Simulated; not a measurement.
`C[CH2][Al]([CH3])[OH]` + H₂ → `C[CH2][AlH][CH3]` + H₂O at 298.15 K and 1 bar (hydrogenolysis of the Al–O bond).

Calculated with an electronic-structure code (gas phase, PBE0-D4/def2-TZVP geometries, no zero-point term in ΔE). CBS: MP2 limit from def2 TZ/QZ plus the TZ coupled-cluster correction, frozen cores. This one scheme is used for every species. One conformer a species, not always the lowest.

```tsv
species	CCSD(T)/CBS energy (Eh)	H − E (kJ/mol)	S (J/(mol·K))
`C[CH2][Al]([CH3])[OH]`	-436.84170	324.4	390.1
H₂	-1.17544	35.1	130.4
`C[CH2][AlH][CH3]`	-361.58986	301.2	358.6
H₂O	-76.37941	66.4	188.7
```

H − E and S are ideal-gas, rigid-rotor, harmonic terms from PBE0-D4/def2-TZVP, for one conformer and one mirror image of each species. For small species the MP2-based limit differs from directly extrapolated CCSD(T) by up to some mEh (0.8 for H₂); such offsets cancel only in part. 1 Eh = 2625.50 kJ/mol, R = 8.31446 J/(mol·K).

Question: By hand: ΔE, ΔH, ΔS and ΔG.

Answer: ΔE = (-361.58986) + (-76.37941) − (-436.84170) − (-1.17544) = 0.04787 Eh = 125.7 kJ/mol. Δ(H − E) = 301.2 + 66.4 − 324.4 − 35.1 = 8.1, so ΔH = 133.8 kJ/mol. ΔS = 358.6 + 188.7 − 390.1 − 130.4 = 26.8 J/(mol·K). ΔG = 133.8 − 298.15 × (26.8)/1000 = 125.8 kJ/mol.

Question: By hand: the equilibrium constant, and the temperature at which ΔG would vanish if ΔH and ΔS stayed fixed.

Answer: log₁₀ K = −ΔG/(RT ln 10) = -22.0. ΔG = 0 at ΔH/ΔS = 4993 K, far beyond where these terms or the molecules hold.

ΔH outweighs TΔS. A doubt of 5 kJ/mol in ΔE shifts log₁₀ K by 0.9 here. Other conformers and mirror images would add mixing entropy, several J/(mol·K) or more a flexible species. Modes under 60 cm⁻¹, often nearly free rotors, make the harmonic entropy too high. These are equilibria of isolated gas molecules and say nothing of rates. Largest T1 diagnostic: 0.011 (customary marks: 0.02 for closed shells, 0.045 for open ones).

Wall times of runs on species here (2 to 14 atoms): PBE0-D4/def2-TZVP relaxation (4 runs), 0.15 to 35 s each; PBE0-D4/def2-TZVP vibrational analysis (4 runs), 0.15 s to 2.3 min each. They ran on 2 to 4 threads of Intel Xeon at 2.8 GHz (where recorded). Some hosts were shared, so the times are rough. The program was a development build.
